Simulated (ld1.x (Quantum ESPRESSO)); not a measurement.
# Pd (Z = 46) ultrasoft: all-electron and pseudo phase curves

```json
{"Element": "palladium", "Generator": "ld1.x (Quantum ESPRESSO) 7.5", "Type": "ultrasoft", "Functional": "PBEsol", "Relativity": "scalar-relativistic", "Frozen core": "[Kr]", "Valence charge": "10", "Reference configuration": "4d9.5 5s0 5p0 (charge +0.5)", "Partial waves": "5s (bound, empty): rcut 2.15, rcutus 2.95 bohr; 5s channel at 1.65 Ry: rcut 2.15, rcutus 2.95 bohr; 5p (bound, empty): rcut 3.45, rcutus 4.45 bohr; 5p channel at 1.6 Ry: rcut 3.45, rcutus 4.45 bohr; 4d (bound): rcut 1.25, rcutus 1.55 bohr; 4d channel at 2 Ry: rcut 1.25, rcutus 1.55 bohr", "Local potential": "all-electron potential smoothed inside 1.40 bohr (lloc = -1)", "Core correction": "Bessel-smoothed model core, default radius (core density twice the valence density)", "Augmentation charge": "PSQ, inside the norm-conserving radii"}
```

The phase is arctan(r·u′/u) with u = r·R(r), unwrapped; energies in Ry, scanned from -3 to 5 Ry. A pole is an energy at which the radial function vanishes at the test radius. The pseudo phase is shifted by a multiple of π to meet the all-electron one at the reference energy, and phase errors are pseudo minus all-electron; the curves can meet again beyond the range given. Levels narrower than the energy grid can be missing from the lists of poles. Where the grid stepped over a known ghost or core level, its pole and its step of π were put in at the level’s energy.

For each channel, where are the poles, and over which energies does the pseudopotential scatter like the atom?

| channel | radius (bohr) | reference energy (Ry) | poles, all-electron | poles, pseudo | unbroken range about the reference energy with phases within 0.05 rad | phase error 1 Ry above the reference energy (rad) |
| --- | --- | --- | --- | --- | --- | --- |
| s | 4.84 | -0.51 | -0.39, 1.57, 4.71 | -0.39, 1.57, 4.62 | the whole range | +0.001 |
| p | 4.84 | -0.21 | 0.10, 2.14 | -0.41, 0.10, 2.13, 4.78 | -0.4 to 3.0 | -0.014 |
| d | 4.84 | -0.66 | -0.65, 0.95, 3.27 | -0.65, 0.95, 3.27 | the whole range | +0.000 |

Note: ghost state, extra bound levels that the all-electron valence spectrum of the same l lacks: p at -5.6 eV (s not tested). A true bound ghost makes a file unfit for plane-wave use. Its overlap operator is not positive definite in a basis up to 400 Ry (lowest eigenvalue s -0.10), so the file is unfit for use: the generalised eigenproblem breaks down once the basis is large enough, and its test numbers describe a broken file.

Phases in the d channel:

```json
{"E (Ry)": "-3.00", "all-electron": "1.450", "pseudo": "1.450"}
{"E (Ry)": "-2.76", "all-electron": "1.445", "pseudo": "1.445"}
{"E (Ry)": "-2.52", "all-electron": "1.439", "pseudo": "1.439"}
{"E (Ry)": "-2.28", "all-electron": "1.432", "pseudo": "1.432"}
{"E (Ry)": "-2.04", "all-electron": "1.424", "pseudo": "1.424"}
{"E (Ry)": "-1.80", "all-electron": "1.414", "pseudo": "1.414"}
{"E (Ry)": "-1.56", "all-electron": "1.402", "pseudo": "1.402"}
{"E (Ry)": "-1.32", "all-electron": "1.386", "pseudo": "1.386"}
{"E (Ry)": "-1.08", "all-electron": "1.364", "pseudo": "1.364"}
{"E (Ry)": "-0.84", "all-electron": "1.327", "pseudo": "1.327"}
{"E (Ry)": "-0.60", "all-electron": "-1.786", "pseudo": "-1.786"}
{"E (Ry)": "-0.36", "all-electron": "-1.890", "pseudo": "-1.890"}
{"E (Ry)": "-0.12", "all-electron": "-2.037", "pseudo": "-2.037"}
{"E (Ry)": "0.12", "all-electron": "-2.541", "pseudo": "-2.541"}
{"E (Ry)": "0.36", "all-electron": "-4.043", "pseudo": "-4.043"}
{"E (Ry)": "0.60", "all-electron": "-4.521", "pseudo": "-4.521"}
{"E (Ry)": "0.84", "all-electron": "-4.671", "pseudo": "-4.671"}
{"E (Ry)": "1.08", "all-electron": "-4.758", "pseudo": "-4.758"}
{"E (Ry)": "1.32", "all-electron": "-4.837", "pseudo": "-4.837"}
{"E (Ry)": "1.56", "all-electron": "-4.954", "pseudo": "-4.954"}
{"E (Ry)": "1.80", "all-electron": "-5.277", "pseudo": "-5.276"}
{"E (Ry)": "2.04", "all-electron": "-6.873", "pseudo": "-6.873"}
{"E (Ry)": "2.28", "all-electron": "-7.552", "pseudo": "-7.552"}
{"E (Ry)": "2.52", "all-electron": "-7.705", "pseudo": "-7.705"}
{"E (Ry)": "2.76", "all-electron": "-7.774", "pseudo": "-7.774"}
{"E (Ry)": "3.00", "all-electron": "-7.818", "pseudo": "-7.818"}
{"E (Ry)": "3.24", "all-electron": "-7.850", "pseudo": "-7.850"}
{"E (Ry)": "3.48", "all-electron": "-7.879", "pseudo": "-7.879"}
{"E (Ry)": "3.72", "all-electron": "-7.909", "pseudo": "-7.909"}
{"E (Ry)": "3.96", "all-electron": "-7.945", "pseudo": "-7.945"}
{"E (Ry)": "4.20", "all-electron": "-7.998", "pseudo": "-7.998"}
{"E (Ry)": "4.44", "all-electron": "-8.100", "pseudo": "-8.100"}
{"E (Ry)": "4.68", "all-electron": "-8.448", "pseudo": "-8.450"}
{"E (Ry)": "4.92", "all-electron": "-10.173", "pseudo": "-10.178"}
```

Timing: the run behind this took 0.75 s of wall time on one thread (processor not recorded).
